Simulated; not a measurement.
Reaction (redistribution): `[SiH3]OB(Cl)Cl` + `[InH2][B]1CN1` → `ClB(Cl)B1CN1` + `[SiH3][O][InH2]`

Program: an electronic-structure code. Geometries: PBE0-D4/def2-TZVP. ΔE: electronic, gas phase. CCSD(T)/CBS is the MP2 limit (def2-TZVPP, def2-QZVPP) plus CCSD(T) − MP2 in def2-TZVPP, frozen cores. Functionals use def2-TZVPP. def2 core potentials past Kr. For In outer-core shells are correlated without core-valence functions, which leaves a few kJ/mol of doubt a bond. One conformer a species, not always the lowest.

```
           level  ΔE (kcal/mol)  difference from CCSD(T)/CBS
     LDA (SPW92)           20.6                          2.5
          PBE-D4           17.4                         -0.7
         BLYP-D4           16.5                         -1.6
     HF/def2-SVP           23.6                          5.5
    MP2/def2-SVP           20.8                          2.7
CCSD(T)/def2-SVP           21.3                          3.2
 CCSD/def2-TZVPP           19.9                          1.8
   HF/def2-QZVPP           20.1                          2.0
    HF/CBS(def2)           20.1                          2.0
   MP2/CBS(def2)           18.5                          0.4
     CCSD(T)/CBS           18.1                            0
```

Largest T1 diagnostic among the species: 0.015.

From r2SCAN to r2SCAN0 (25 % exact exchange), in def2-TZVPP and without D4, ΔE moves by +1.9 kcal/mol. Leaving LDA and LC-ωPBE aside and taking each functional with its dispersion term where it has one, the values, not all of them listed here, spread over 3.9 kcal/mol, from BLYP-D4 to ωB97M-V. LDA lies +3.5 kcal/mol from PBE without D4.

CCSD(T)/CBS has its own doubt, a few kJ/mol and more with outer-core shells, so smaller differences from it don't rank the levels.

Wall-clock times of runs on species here (8 to 9 atoms): BLYP-D4/def2-TZVPP single point (4 runs), 1.8 to 2.9 s each; LC-wPBE/def2-TZVPP single point (4 runs), 2.4 to 3.6 s each; CCSD(T)/def2-SVP single point (4 runs), 2.3 to 6 s each; wB97M-V/def2-TZVPP single point (4 runs), 11 to 14 s each; PBE0-D4/def2-TZVP relaxation (4 runs), 34 to 81 s each; CCSD(T)/def2-TZVPP single point (4 runs), 86 s to 2.6 min each. They ran on 2 to 4 threads of Arm Neoverse V2 (where recorded). Some hosts were shared, so the times are rough. The program was a development build.
